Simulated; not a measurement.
Geometry optimisation, RHF/def2-SVP.

Input:

```yaml
crystal:
  periodic: [false, false, false]
  atoms:
    - { symbol: Si, position_ang: [0.0, 0.0, 0.0] }
    - { symbol: Si, position_ang: [0.0, 0.0, 2.57] }
    - { symbol: H, position_ang: [-1.3148, -0.4067, 3.0574] }
    - { symbol: H, position_ang: [1.0096, -0.9353, 3.0574] }
    - { symbol: H, position_ang: [0.3052, 1.342, 3.0574] }
    - { symbol: O, position_ang: [1.5842, 0.0, -0.5594] }
    - { symbol: H, position_ang: [1.9006, -0.9521, -0.6761] }
    - { symbol: O, position_ang: [-0.7913, 1.3709, -0.5594] }
    - { symbol: H, position_ang: [-1.7491, 1.1401, -0.7818] }
    - { symbol: O, position_ang: [-0.7913, -1.3709, -0.5594] }
    - { symbol: H, position_ang: [-1.2459, -1.8365, 0.2129] }
    - { symbol: Br, position_ang: [1.3688, 2.0643, 0.823] }
    - { symbol: H, position_ang: [0.8062, 1.2158, 2.0917] }
basis:
  gaussian: { orbitals: def2-SVP }
hamiltonian:
  xc: hf
relax:
  f_tol: 0.15
  max_steps: 25
  restrain:
    - { distance: [0, 11], at: 2.31, k: 30.0 }
    - { distance: [12, 1], at: 1.46, k: 30.0 }
    - { distance: [0, 1], at: 3.42, k: 30.0 }
    - { distance: [12, 11], at: 2.75, k: 30.0 }
```

Launched with:

```bash
$ dft run input.yaml --threads 4 --pin off --max-ram 5120MiB --backend cpu --events-out ev --progress --plain --runs-dir out
```

Question: Where does it end, and by what steps?

Answer: The run ended unconverged. The restraints hold the end off the free minimum; the threshold counts their pulls, which the force column leaves out. Restrained pairs: Si1–Br12 (2.61 → 2.28 Å), Si2–H13 (1.54 → 1.47 Å), Si1–Si2 (2.57 → 3.45 Å), Br12–H13 (1.63 → 2.76 Å). After 24 steps the energy has fallen by 6.386 eV (the restraints' own energy left out); O10 moved furthest, 1.94 Å.

```json
{"step": "0", "energy less start (eV)": "0.0000", "largest force component (eV/Å)": "5.523", "accepted": "yes"}
{"step": "1", "energy less start (eV)": "0.8198", "largest force component (eV/Å)": "4.432", "accepted": "yes"}
{"step": "2", "energy less start (eV)": "1.4360", "largest force component (eV/Å)": "2.912", "accepted": "yes"}
{"step": "3", "energy less start (eV)": "0.7587", "largest force component (eV/Å)": "2.869", "accepted": "yes"}
{"step": "4", "energy less start (eV)": "-0.6665", "largest force component (eV/Å)": "1.372", "accepted": "yes"}
{"step": "5", "energy less start (eV)": "-1.3437", "largest force component (eV/Å)": "0.570", "accepted": "yes"}
{"step": "6", "energy less start (eV)": "-1.6767", "largest force component (eV/Å)": "1.287", "accepted": "yes"}
{"step": "7", "energy less start (eV)": "-2.0426", "largest force component (eV/Å)": "1.989", "accepted": "yes"}
{"step": "8", "energy less start (eV)": "-2.7129", "largest force component (eV/Å)": "3.421", "accepted": "yes"}
{"step": "9", "energy less start (eV)": "-3.8222", "largest force component (eV/Å)": "4.165", "accepted": "yes"}
{"step": "10", "energy less start (eV)": "-4.9020", "largest force component (eV/Å)": "3.451", "accepted": "yes"}
{"step": "11", "energy less start (eV)": "-5.4247", "largest force component (eV/Å)": "2.309", "accepted": "yes"}
{"step": "12", "energy less start (eV)": "-5.6795", "largest force component (eV/Å)": "1.529", "accepted": "yes"}
{"step": "13", "energy less start (eV)": "-5.8238", "largest force component (eV/Å)": "1.521", "accepted": "yes"}
{"step": "14", "energy less start (eV)": "-5.9154", "largest force component (eV/Å)": "1.286", "accepted": "yes"}
{"step": "15", "energy less start (eV)": "-5.9662", "largest force component (eV/Å)": "1.226", "accepted": "yes"}
{"step": "16", "energy less start (eV)": "-6.0338", "largest force component (eV/Å)": "1.203", "accepted": "yes"}
{"step": "17", "energy less start (eV)": "-6.0427", "largest force component (eV/Å)": "1.331", "accepted": "yes"}
{"step": "18", "energy less start (eV)": "-6.1438", "largest force component (eV/Å)": "1.048", "accepted": "yes"}
{"step": "19", "energy less start (eV)": "-6.1959", "largest force component (eV/Å)": "1.018", "accepted": "yes"}
{"step": "20", "energy less start (eV)": "-6.2155", "largest force component (eV/Å)": "1.065", "accepted": "yes"}
{"step": "21", "energy less start (eV)": "-6.2517", "largest force component (eV/Å)": "0.918", "accepted": "yes"}
{"step": "22", "energy less start (eV)": "-6.3334", "largest force component (eV/Å)": "0.826", "accepted": "yes"}
{"step": "23", "energy less start (eV)": "-6.3669", "largest force component (eV/Å)": "0.912", "accepted": "yes"}
{"step": "24", "energy less start (eV)": "-6.3863", "largest force component (eV/Å)": "0.890", "accepted": "yes"}
```

```xyz
13
Properties=species:S:1:pos:R:3
Si 0.415 0.122 -0.304
Si -0.269 0.365 3.066
H -1.375 -0.379 2.434
H 0.687 -0.585 3.684
H -0.861 1.189 4.155
O 0.481 -0.391 -1.855
H 1.293 -0.742 -2.193
O -1.035 0.818 -0.123
H -1.410 1.294 -0.849
O 0.625 -1.110 0.740
H -0.058 -1.762 0.829
Br 2.160 1.551 0.010
H 0.430 1.260 2.140
```

The run took 31 s on 4 threads of INTEL(R) XEON(R) PLATINUM 8581C CPU @ 2.30GHz (Emerald Rapids), on a shared host, peak memory 0.42 GiB.
